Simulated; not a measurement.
Reaction (redistribution): `OBB[SiH3]` + `[CH3][Al]([CH3])[F]` → `[CH3][Al]([CH3])[BH][SiH3]` + `OBF`

Computed with an electronic-structure code on PBE0-D4/def2-TZVP structures; ΔE is electronic, products minus reactants. CBS: MP2 limit from def2 TZ/QZ plus the TZ coupled-cluster correction, frozen cores. This one scheme is used for every species. DFT in def2-TZVPP. B3LYP here is the variant with VWN-RPA as its local correlation; programs differ in this. One conformer a species, not always the lowest.

```tsv
level	ΔE (kcal/mol)
r2SCAN-D4	12.2
ωB97X-V	12.4
B3LYP	13.3
HF/def2-TZVPP	11.3
MP2/def2-TZVPP	12.6
CCSD(T)/def2-TZVPP	11.3
MP2/def2-QZVPP	13.4
CCSD/CBS(def2)	12.7
```

(1) What does CCSD(T)/CBS give? (Best estimate.)

Largest T1 diagnostic among the species: 0.014.

Answers

(1) Computed: +12.4 kcal/mol. The listed levels differ from it by -0.2, 0.0, 0.9, -1.1, 0.2, -1.1, 1.0, 0.3 kcal/mol.

CCSD(T)/CBS has its own doubt, a few kJ/mol and more with outer-core shells, so smaller differences from it don't rank the levels.

Wall-clock times of runs on species here: PBE0-D4/def2-TZVP vibrational analysis (3 runs), 33 s to 2.5 min each. They ran on 2 threads of Arm Neoverse V1 (where recorded). Some shared hosts; development build.
